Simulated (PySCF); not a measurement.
CH₃Si, charge +1, singlet, at a GFN2-xTB geometry (a state made from the parent by changing its charge).

PySCF was given this input:
```python
from pyscf import gto, scf, dft, solvent

mol = gto.Mole()
mol.atom = '''
    C    -1.13793229    0.13191683    0.00671809
    Si    0.58655276   -0.06799717   -0.00346287
    H    -1.80853510   -0.70220296    0.19841082
    H    -1.60211491    1.09758865   -0.17827513
    H     2.02650507   -0.23492621   -0.01196402
'''
mol.basis = '6-31+g*'
mol.charge = 1
mol.verbose = 3
mol.build()

mf = dft.RKS(mol)
mf.xc = 'm062x'
mf = mf.PCM()
mf.with_solvent.method = 'IEF-PCM'
mf.with_solvent.eps = 4.7113
mf.kernel()
```

**Question.** What does this run give for the total energy, HOMO energy, Mulliken (on the basis functions themselves) charges in atom order, nuclear repulsion energy, HOMO-LUMO gap?

**Answer.** 
| Property | Value |
|---|---|
| total energy | -328.9885 Eh |
| HOMO energy | -10.28 eV |
| Mulliken (on the basis functions themselves) charges in atom order | C1 -0.69, Si2 0.85, H3 0.33, H4 0.33, H5 0.17 |
| nuclear repulsion energy | 44.0721 Eh |
| HOMO-LUMO gap | 5.77 eV |
